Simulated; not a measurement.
A geometry optimisation was started from the structure below. B2F4, start arrangement: two monomers face to face.

```xyz
6

B      0.0000     0.0000    -1.3400
B      0.0000     0.0000     1.3400
F      1.4100     0.0000    -1.3400
F     -1.4100     0.0000    -1.3400
F      0.0000     1.4100     1.3400
F      0.0000    -1.4100     1.3400
```
Charge 0, spin multiplicity 1.

Question: What does the optimisation end at, by PBE-D3(BJ)/def2-TZVP, restricted?

Answer: After 8 energy evaluations the energy has fallen by 182.5 kcal/mol and the atoms rearrange to a network that is three-dimensional, 5 bonds (2 B with 3 neighbours, 4 F with 1 neighbour), SMILES FB(F)B(F)F. Against the start: Newly counted as bonds: B1–B2 (2.68 → 1.72 Å). The end point (D2d): very flat minimum (lowest mode 12 cm⁻¹; its symmetry is not resolved).

Final geometry:
```xyz
6

B      0.0000     0.0000    -0.8606
B      0.0000     0.0000     0.8606
F      1.1346     0.0000    -1.5576
F     -1.1346     0.0000    -1.5576
F      0.0000     1.1346     1.5576
F      0.0000    -1.1346     1.5576
```

Bonds are judged by distance (1.2 times the sum of covalent radii, 1.32 for bridging hydrogen, 1.5 where pieces are held stiffly; atoms across a flat four-ring of two O, N, S or halogen bridges, and doubly bridged s-block atoms, are not joined).
